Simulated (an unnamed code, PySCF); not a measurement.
Species: C₂H₂F₂, charge 0, singlet. C2H2F2 (SMILES C=C(F)F).
B3LYP-D3(BJ)/def2-TZVP minimum from the unnamed code:
```
C
C 1 1.3156
F 1 1.3225 2 125.22
F 1 1.3225 2 125.22 3 -180.00
H 2 1.0775 1 119.81 3 0.00
H 2 1.0775 5 120.39 1 180.00
```

Total energies in hartree (unnamed code). UHF or UKS for unpaired electrons; spin-orbit terms are left out. Cores are frozen in correlated methods. No relativity. For partners of very few electrons the exact lower level stands in for a higher one.

```csv
species,HF/cc-pVTZ,CCSD(T)/cc-pVTZ,HF/cc-pVQZ,CCSD(T)/cc-pVQZ,CCSD(T)/cc-pVDZ,CCSDT(Q)/cc-pVDZ
"1: C2H2F2 (1,1-difluoroethene, SMILES C=C(F)F)",-275.84930,-276.70886,-275.87072,-276.79492,-276.42828,-276.43054
2: C (triplet),-37.69157,-37.78076,-37.69331,-37.78654,-37.76038,-37.76071
3: F (doublet),-99.40552,-99.62036,-99.41377,-99.65026,-99.52757,-99.52776
4: H (doublet),-0.49981,-0.49981,-0.49995,-0.49995,-0.49928,-0.49928
```

Problem. Work out the enthalpy of formation at 298 K (by atomisation, with ideal-gas terms from PySCF's Hessian at B3LYP-D3(BJ)/def2-TZVP and the atoms' measured values of the G2/97 table; no spin-orbit terms) in kJ/mol: take Hartree-Fock from cc-pVQZ, extrapolate the CCSD(T) correlation energy as X^-3 (X = 3, 4), and add CCSDT(Q) - CCSD(T) in cc-pVDZ. The further terms named in the bracket sum to +0.79908 hartree. 1 hartree = 2625.5 kJ/mol.

Solution. 
Species 1: correlation (64·(-0.92420) - 27·(-0.85956))/37 = -0.97137; step -0.00226; E1 = -275.87072 + (-0.97137) + (-0.00226) = -276.84435
Species 2: correlation (64·(-0.09323) - 27·(-0.08919))/37 = -0.09618; step -0.00033; E2 = -37.69331 + (-0.09618) + (-0.00033) = -37.78982
Species 3: correlation (64·(-0.23649) - 27·(-0.21484))/37 = -0.25229; step -0.00019; E3 = -99.41377 + (-0.25229) + (-0.00019) = -99.66625
Species 4: correlation (64·(0.00000) - 27·(0.00000))/37 = 0.00000; step +0.00000; E4 = -0.49995 + (0.00000) + (+0.00000) = -0.49995
+1·E1 -2·E2 -2·E3 -2·E4 +0.79908 = -0.13323 hartree = -349.8 kJ/mol. Core, relativistic and spin-orbit terms are not in it; atomic spin-orbit terms would raise the value.
